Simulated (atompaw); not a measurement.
u(r) = r·R(r): atom against pseudo-atom (Cf (Z = 98))

Columns: radius, all-electron u(r) and pseudo u(r) of the 6p shell (level -24.14 eV) of californium in the configuration [Xe] 4f14 5d10 5f10 6s2 6p6 6d0 7s2 7p0; PBE, scalar-relativistic, PAW (atompaw) scheme, atompaw 4.2.0.5.

```
r (bohr)  all-electron  pseudo
   0.112       -0.2170  0.0125
   0.223        0.3068  0.0489
   0.335        0.0791  0.1074
   0.446       -0.3486  0.1834
   0.558       -0.4747  0.2736
   0.669       -0.3142  0.3709
   0.781       -0.0201  0.4712
   0.892        0.2824  0.5671
   1.004        0.5375  0.6548
   1.115        0.7212  0.7284
   1.227        0.8389  0.7856
   1.338        0.8990  0.8234
   1.450        0.9155  0.8413
   1.562        0.8998  0.8397
   1.673        0.8626  0.8203
   1.785        0.8112  0.7856
   1.896        0.7524  0.7394
   2.008        0.6897  0.6847
   2.119        0.6271  0.6261
   2.231        0.5656  0.5660
   2.342        0.5078  0.5081
   2.454        0.4532  0.4533
   2.565        0.4034  0.4034
   2.677        0.3575  0.3575
   2.788        0.3163  0.3163
   2.900        0.2789  0.2789
```

How many radial nodes do the two functions have?

The all-electron 6p function has n − l − 1 = 4 (the table is too coarse to show those close to the nucleus); the pseudo-wave has 0, since the states of the same l below it are removed with the core.

At about which radius was the pseudo-wave matched?

2.55 bohr. The columns agree to 0.0005 from 2.23 bohr on; several derivatives are matched, so the curves merge somewhat inside the radius.

Where does each function peak?

Outermost all-electron maximum near 1.45 bohr, pseudo maximum near 1.45 bohr (to the table’s step).

Is the pseudo-wave norm-conserving?

No, it belongs to a PAW set: the norm inside the radius is not constrained, and the difference is carried by the augmentation charge.

The atompaw run behind this took 14 s of wall time on one thread (processor not recorded).
